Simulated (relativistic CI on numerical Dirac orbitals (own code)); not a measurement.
Electric-dipole lines of Lr LXXIV

Calculated at this level of theory: Dirac-Coulomb-Breit CI, KLI orbitals optimised for each configuration, model QED (radiative potential, 1s self-energy scaled to tabulated hydrogen-like ionisation energies), unscaled Slater integrals (own radial code, finite nucleus).

Configuration list (outside the closed core [Ar]): 3d10.4s2, 3d10.4s.4p, 3d10.4p2, 3d10.4s.4d, 3d10.4s.4f, 3d10.4d2, 3d10.4p.4d, 3d10.4f2, 3d10.4p.4f, 3d10.4d.4f, 3d10.4s.5s, 3d10.4s.5p, 3d10.4s.5d, 3d10.4s.5f, 3d10.4s.5g, 3d10.4s.6s, 3d10.4s.6p, 3d9.4s2.4p, 3d10.4s.6d, 3d10.4s.6f, 3d10.4s.7s, 3d9.4s2.4d, 3d9.4s2.4f, 3d9.4s2.5s, 3d9.4s2.5p, 3d9.4s2.5d. Double excitations out of closed p, d and f shells are left out; levels of such configurations are missing from the list, as are those of other unlisted configurations, and high levels can miss mixing partners. These lack a partner that the ground configuration has and come out too high: 3d9.4s2.4p, 3d9.4s2.4d, 3d9.4s2.4f, 3d9.4s2.5s, 3d9.4s2.5p.

| λ vac (nm) | Lower | Upper | A (s⁻¹) | gf | Branching (%) |
| --- | --- | --- | --- | --- | --- |
| 0.24175 | 3d10.4s2 1S_0 [1] | 3d9.4s2.4f 1P°_1 [165] | 1.74e+15 | 4.57e+00 | 99.6 |
| 0.25557 | 3d10.4s2 1S_0 [1] | 3d9.4s2.4f 1P°_1 [160] | 1.35e+15 | 3.98e+00 | 99.6 |
| 0.57588 | 3d10.4s.4d 3D_2 [10] | 3d10.4s.5f 3F°_3 [96] | 7.16e+13 | 2.49e+00 | 87.3 |
| 0.60009 | 3d10.4s.4d 3D_3 [11] | 3d10.4s.5f 3F°_4 [97] | 8.21e+13 | 3.99e+00 | 99.2 |
| 0.60377 | 3d10.4s.4d 1D_2 [12] | 3d10.4s.5f 1F°_3 [98] | 7.70e+13 | 2.95e+00 | 93.5 |
| 0.66457 | 3d10.4s.4f 3F°_2 [17] | 3d10.4s.5g 3G_3 [99] | 1.35e+14 | 6.27e+00 | 91.5 |
| 0.66485 | 3d10.4s.4f 3F°_3 [18] | 3d10.4s.5g 3G_4 [100] | 1.40e+14 | 8.33e+00 | 93.8 |
| 0.67409 | 3d10.4s.4f 3F°_4 [19] | 3d10.4s.5g 3G_5 [101] | 1.46e+14 | 1.09e+01 | 99.7 |
| 0.67574 | 3d10.4s.4f 1F°_3 [20] | 3d10.4s.5g 1G_4 [102] | 1.39e+14 | 8.54e+00 | 94.9 |
| 1.4421 | 3d10.4s.4p 3P°_1 [3] | 3d10.4s.4d 3D_2 [10] | 1.67e+13 | 2.61e+00 | 99.7 |
| 1.4434 | 3d10.4p2 1D_2 [8] | 3d10.4p.4d 3F°_3 [30] | 8.20e+12 | 1.79e+00 | 36.4 |
| 1.4448 | 3d10.4p2 3P_0 [4] | 3d10.4p.4d 3D°_1 [14] | 1.68e+13 | 1.58e+00 | 98.7 |
| 1.4566 | 3d10.4p.4f 3G_4 [26] | 3d10.4d.4f 3H°_5 [58] | 1.11e+13 | 3.88e+00 | 95.9 |
| 1.5604 | 3d10.4s.4p 3P°_2 [5] | 3d10.4p2 3P_2 [21] | 1.01e+13 | 1.84e+00 | 49.7 |
| 1.5753 | 3d10.4s2 1S_0 [1] | 3d10.4s.4p 1P°_1 [6] | 1.38e+13 | 1.54e+00 | 100.0 |
| 1.5901 | 3d10.4s.4d 3D_2 [10] | 3d10.4p.4d 3F°_3 [30] | 1.41e+13 | 3.74e+00 | 62.5 |
| 1.5937 | 3d10.4s.4f 3F°_4 [19] | 3d10.4p.4f 3G_5 [45] | 9.24e+12 | 3.87e+00 | 93.4 |
| 1.6123 | 3d10.4s.4d 3D_3 [11] | 3d10.4p.4d 3F°_4 [31] | 9.97e+12 | 3.50e+00 | 99.9 |
| 1.6144 | 3d10.4s.4p 1P°_1 [6] | 3d10.4p2 3P_2 [21] | 1.02e+13 | 1.99e+00 | 50.3 |
| 3.2577 | 3d10.4s.4p 3P°_2 [5] | 3d10.4s.4d 3D_3 [11] | 1.45e+12 | 1.62e+00 | 100.0 |

Terms are leading LS components. Brackets give the number of a level in order of energy, since labels repeat. The list gives strong lines, with weight on those to low levels, without lines whose two gauges differ by over a factor of 2.5, among the lowest 178 of 202 levels, so that lines to higher ones, which can be the strongest, are missing. Levels whose partners in the same complex of configurations lie outside the list can be far off, and so can their lines. Rates are taken at the computed energies, electric ones in the length gauge.

At this charge energies of transitions that change n are usually good to better than 1 %, and those within a shell (Δn = 0) to a few per cent.

LS names give the leading component of a level, which can be under half, so a name can repeat, a term be missing and a line seem to break the LS rules.

Cost: the calculation behind this took 3.3 s (wall time) on one thread of AMD EPYC 7R43 (Zen 3). The host was shared with other jobs, which can slow a run.
